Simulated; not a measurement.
Excited configurations of the uranium ion U+: one electron is placed in a higher orbital outside [Rn] 5f4. The ground configuration is [Rn] 5f3 7s2. Method: scalar-relativistic Kohn-Sham, LDA (Slater exchange, Perdew-Wang correlation), spin-polarised, spherical densities, point nucleus; open shells are filled with parallel spins first (spin-orbit coupling, left out, can overturn this in heavy ions); computed with a radial shooting solver on a logarithmic mesh with Libxc functionals. Excitation = E - E(ground); binding = E(ion) - E, where the ion is the core of charge +2; n* = 2/sqrt(2 binding) in atomic units, and the quantum defect is n - n*.

| outer orbital | excitation (eV) | binding (eV) | n* | quantum defect | eigenvalue (eV) | <r> (bohr) |
|---|---|---|---|---|---|---|
| 6d | 1.569 | 10.099 | 2.321 | 3.679 | -6.848 | 3.153 |
| 6f | 8.102 | 3.566 | 3.906 | 2.094 | -2.578 | 8.609 |
| 7s | -0.277 | 11.946 | 2.134 | 4.866 | -9.350 | 3.796 |
| 7p | 3.656 | 8.012 | 2.606 | 4.394 | -6.164 | 5.008 |
| 7d | 7.050 | 4.619 | 3.433 | 3.567 | -3.535 | 7.874 |
| 7f | 9.291 | 2.378 | 4.784 | 2.216 | -1.830 | 14.88 |

The Delta-SCF ionisation energy is 11.668 eV (NIST Atomic Spectra Database: 11.6 eV, measured). Self-interaction in the functional shifts the binding energies and quantum defects, so they are the method's values and not measured ones. Open shells are spherical and high-spin; term and fine-structure splittings are not resolved. Spin-orbit splitting is averaged out at the scalar-relativistic level. A negative excitation energy means that this level of theory puts the configuration below the NIST ground configuration.

Run times: 8 timed runs behind this took 0.35 to 0.38 s of wall time each (median 0.36 s), on one thread (processor not recorded).
